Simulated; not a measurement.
Neutral actinium inside a hard spherical wall (all orbitals vanish at R), configuration held at [Rn] 6d1 7s2 and not refilled when levels cross. Method: scalar-relativistic Kohn-Sham, LDA (Slater exchange, VWN5 correlation), spin-unpolarised, spherical densities, finite nucleus; Fermi nuclear charge, rms radius 5.6697 fm; computed with a radial shooting solver on a logarithmic mesh with Libxc functionals. Eigenvalues in eV, with the zero of energy where the potential of the charges vanishes at infinity; a dash marks a level that is unbound or too diffuse for the functional's potential to be trusted. A positive occupied level is held by the wall or, in an anion where self-interaction has pushed it up, behind a barrier. The pressure on the wall is -dE/dV.

R (bohr)  E (hartree)  kinetic (hartree)    e(6s)    e(6p)   e(7s)   e(6d)  e(7p, empty)  e(7d, empty)  pressure (GPa)
free      -25678.4955          29766.407  -40.778  -20.264  -4.080  -2.378        -1.251             -               0
12        -25678.4949          29766.413  -40.731  -20.219  -4.046  -2.338        -1.126         1.889         0.00840
8         -25678.4702          29766.581  -39.893  -19.419  -3.310  -1.610         0.379         6.354           0.875
6         -25678.3249          29767.289  -37.762  -17.442  -0.601   0.524         5.020        15.570            10.9
4         -25676.9763          29772.990  -30.007  -10.082  16.483  10.895        29.926        52.657             283
3.5       -25675.5222          29778.799  -24.841   -4.543  31.424  19.186        49.449        78.235             803
3         -25672.2165          29791.159  -15.818    6.134  60.670  35.129        85.530        122.95            2580
1.5       -25549.9976          30170.774   220.80   294.96  674.73  390.16        764.27        859.61          358000

Cost: 8 timed runs behind this took 0.14 to 0.16 s of wall time each (median 0.15 s), on one thread (processor not recorded).
